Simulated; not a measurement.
Reactions of `OC1[SiH2][Si]1(F)F`.

Calculated with an electronic-structure code (gas phase, PBE0-D4/def2-TZVP geometries, no zero-point term in ΔE). CCSD(T)/CBS is the MP2 limit (def2-TZVPP, def2-QZVPP) plus CCSD(T) − MP2 in def2-TZVPP, frozen cores. This one scheme is used for every species, atoms too. Open shells (•) are unrestricted, without spin–orbit coupling. Spin–orbit coupling would lower the free atoms: a little for C, F, O, Si. Each species was taken in one conformer, which may not be the lowest. Close contacts that the SMILES don't draw, and that count in the energies: H···Si 1.63 Å in `O[SiH]1[SiH2]C1(F)F`.

Order these by ΔE at CCSD(T)/CBS, lowest first. (Best estimate.)
A. `OC1[SiH2][Si]1(F)F` → `O=C([SiH3])[SiH](F)F`
B. `OC1[SiH2][Si]1(F)F` → `O[SiH]1[SiH2]C1(F)F`
C. `OC1[SiH2][Si]1(F)F` → `FC1(F)O[SiH2][SiH2]1`
D. `OC1[SiH2][Si]1(F)F` → `O=C[Si](F)(F)[SiH3]`
E. `OC1[SiH2][Si]1(F)F` → C• + 2 F• + 4 H• + O• + 2 Si•

D (-94.6 kJ/mol), A (-81.3 kJ/mol), C (+170.1 kJ/mol), B (+283.7 kJ/mol), E (+3714.1 kJ/mol).

Largest T1 diagnostic: 0.015, for `O[SiH]1[SiH2]C1(F)F`.

Wall times of runs on species here (10 atoms): PBE0-D4/def2-TZVPP single point (5 runs), 2 to 4.7 s each; CCSD(T)/def2-TZVPP single point (5 runs), 1.7 to 5.2 min each. They ran on 4 threads of various AMD EPYC and Arm Neoverse processors. The hosts were shared, so the times are rough. The program was a development build.
